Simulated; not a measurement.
`[SiH3][AlH][SH]` + `NC[SiH3]` → `[SiH3]C[NH][AlH][SH]` + SiH₄  (cleavage of the Al–Si bond)

Calculated with an electronic-structure code (gas phase, PBE0-D4/def2-TZVP geometries, no zero-point term in ΔE). CCSD(T)/CBS is the MP2 limit (def2-TZVPP, def2-QZVPP) plus CCSD(T) − MP2 in def2-TZVPP, frozen cores. This one scheme is used for every species. Functionals use def2-TZVPP. B3LYP here is the variant with VWN-RPA as its local correlation; programs differ in this. Each species was taken in one conformer, which may not be the lowest.

**Question.** Is it downhill or uphill in electronic energy at CCSD(T)/CBS, and by how much? (Best estimate.)

**Answer.** The program gave: Downhill: ΔE = -20.5 kcal/mol.

**Question.** What do these levels give: PBE-D4, r2SCAN-D4, r2SCAN, B3LYP, CCSD/def2-TZVPP, SCS-MP2/def2-QZVPP? (An estimate is asked.)

**Answer.** The calculation gave: PBE-D4 -16.7, r2SCAN-D4 -19.9, r2SCAN -19.5, B3LYP -19.6, CCSD/def2-TZVPP -20.6, SCS-MP2/def2-QZVPP -22.9 kcal/mol.

Largest T1 diagnostic among the species: 0.013.

The D4 term adds −1.6 kcal/mol with B3LYP and −1.0 kcal/mol with PBE0; it sums over pairs of atoms, weighted by their polarisabilities, and B3LYP, whose exchange is more repulsive, gets the larger term.

Wall times of runs on species here (5 to 13 atoms): PBE0-D4/def2-TZVPP single point (4 runs), 0.45 to 4.8 s each on 2 to 4 threads; PBE0-D4/def2-TZVP vibrational analysis (3 runs), 9 to 81 s each on 2 threads. They ran on Arm Neoverse V1 or Arm Neoverse V2 (where recorded). Some hosts were shared with other jobs. The program was a development build.
